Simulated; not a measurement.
Consider the redistribution: `O[CH2][GeH2][SiH3]` + `N=C(N)[TeH]` → `[NH2][GeH2][CH2]O` + `N=C([SiH3])[TeH]`.

Calculated with an electronic-structure code (gas phase, PBE0-D4/def2-TZVP geometries, no zero-point term in ΔE). CCSD(T)/CBS is the MP2 limit (def2-TZVPP, def2-QZVPP) plus CCSD(T) − MP2 in def2-TZVPP, frozen cores. Functionals use def2-TZVPP. B3LYP here is the variant with VWN-RPA as its local correlation; programs differ in this. Elements past krypton have def2 core potentials. For Ge, Te outer-core shells are correlated without core-valence functions, which leaves a few kJ/mol of doubt a bond. Scalar relativity is left out up to krypton. Each species was taken in one conformer, which may not be the lowest.

```csv
level,ΔE (kcal/mol),difference from CCSD(T)/CBS
B3LYP-D4,2.8,2.6
PBE,6.0,5.8
PBE0,5.7,5.5
B3LYP,3.9,3.7
HF/def2-TZVPP,2.3,2.1
SCS-MP2/def2-TZVPP,-0.6,-0.8
CCSD/def2-TZVPP,0.6,0.4
MP2/def2-QZVPP,-0.3,-0.5
SCS-MP2/def2-QZVPP,-0.8,-1.0
MP2/CBS(def2),-0.3,-0.5
CCSD(T)/CBS,0.2,0
```

Largest T1 diagnostic among the species: 0.014.

The D4 term adds −1.1 kcal/mol with B3LYP and −0.5 kcal/mol with PBE0; it sums over pairs of atoms, weighted by their polarisabilities, and B3LYP, whose exchange is more repulsive, gets the larger term. In def2-TZVPP, CCSD(T) changes the Hartree–Fock value by −2.0 kcal/mol (the triples alone add −0.3 kcal/mol) and MP2 changes it by −2.5 kcal/mol.

CCSD(T)/CBS has its own doubt, a few kJ/mol and more with outer-core shells, so smaller differences from it don't rank the levels.

Wall-clock times of runs on species here (8 to 12 atoms): PBE0-D4/def2-TZVPP single point (4 runs), 2.7 to 4.9 s each; MP2/def2-QZVPP single point (4 runs), 17 to 41 s each; PBE0-D4/def2-TZVP relaxation (4 runs), 22 to 44 s each; CCSD(T)/def2-TZVPP single point (4 runs), 1.9 to 4.8 min each. They ran on 2 to 4 threads of various Arm Neoverse processors. The hosts were shared, and the program was a development build.
